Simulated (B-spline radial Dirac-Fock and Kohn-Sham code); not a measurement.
## Core and valence levels of Bk⁶⁹⁺

System: the Bk⁶⁹⁺ ion, configuration [Ar] 3d10; nuclear rms radius 5.8153 fm (A = 247).

Input file task.json (cfg lists n, l and occupation; rrms is the nuclear radius in fm):

```json
{"items": [{
  "Z": 97,
  "q": 69,
  "cfg": [[1, 0, 2], [2, 0, 2], [2, 1, 6], [3, 0, 2], [3, 1, 6], [3, 2, 10]],
  "A": 247,
  "rrms": 5.8153,
  "do": ["binding"]
}]}
```

Run with: `python xray_run.py task.json out`

The computed values come from a B-spline atomic structure program: multi-electron Dirac-Fock with separately optimised hole states, Breit and Lamb-shift corrections added in first order. The model has no electron correlation. Energies are counted from the vacuum level.

All terms are in eV, carry their sign (relaxation lowers the binding energy) and add up to the binding energy; ⟨r⟩ is the mean radius of the orbital in the initial state.

```tsv
subshell	−ε (Koopmans)	relaxation	Breit	QED	binding energy	⟨r⟩ (bohr)
K	137270.0	-60.42	-573.61	-310.47	136325.5	0.013
L1	30053.9	-21.11	-74.80	-53.76	29904.2	0.052
L2	29194.1	-26.33	-123.42	-6.01	29038.4	0.042
L3	24160.5	-20.31	-63.43	-7.68	24069.1	0.053
M1	10939.3	-3.28	-17.37	-13.33	10905.3	0.133
M2	10561.6	-4.14	-28.07	-2.08	10527.3	0.124
M3	9316.5	-2.88	-14.04	-2.42	9297.2	0.142
M4	8756.2	-4.38	-13.06	0.57	8739.4	0.122
M5	8508.8	-3.79	-9.09	-0.02	8495.9	0.127
```

For the deepest level, K (1s), the Breit terms make up -0.421 % of the binding energy, QED -0.228 % and orbital relaxation -0.044 %.

Spin-orbit splittings: 2p 4969.3 eV, 3p 1230.1 eV, 3d 243.5 eV.

Going to the tabulated ground configuration of the next ion removes an electron from M5 (3d5/2), computed at 8495.9 eV. NIST lists 8500 ± 50 eV as the ionisation energy of this species (theoretical), +4.14 eV from the computed value, within the stated uncertainty.
